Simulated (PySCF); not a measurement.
**Po⁵⁶⁺: ionisation energy**

Po⁵⁶⁺ [Ar] 3d10 (1S) → Po⁵⁷⁺ [Ar] 3d9 (2D), as a difference of total energies. Computed with PySCF 2.14 in an even-tempered Gaussian basis (17 s from 15 bohr⁻², ratio 2.5; 13 p from 19 bohr⁻², ratio 2.5; 7 d from 19 bohr⁻², ratio 2.5; 4 f from 79 bohr⁻², ratio 2.7; 3 g from 120 bohr⁻², ratio 2.7), with scalar relativity by spin-free X2C-1e. Correlated levels: outer shells: [Ne] frozen; virtual orbitals above 40 to 60 times the deepest correlated orbital energy dropped. The calculations carry no spin-orbit coupling.

```csv
method,ionisation energy (eV)
UHF,5839.1
LDA,5835.1
PBE,5834.4
PBE0,5836.2
r2SCAN,5836.9
B3LYP,5835.9
r2SCANh,5837.3
MP2 (outer shells),5840.7
SCS-MP2 (outer shells),5840.4
```

A first-order spin-orbit estimate (lowest level to lowest level, LS coupling) adds -48.924 eV.

Breit and QED terms and the two-electron picture change are absent.

For comparison: 5785 ± 5 eV (theoretical estimate listed by NIST; NIST Atomic Spectra Database, ionization energies).
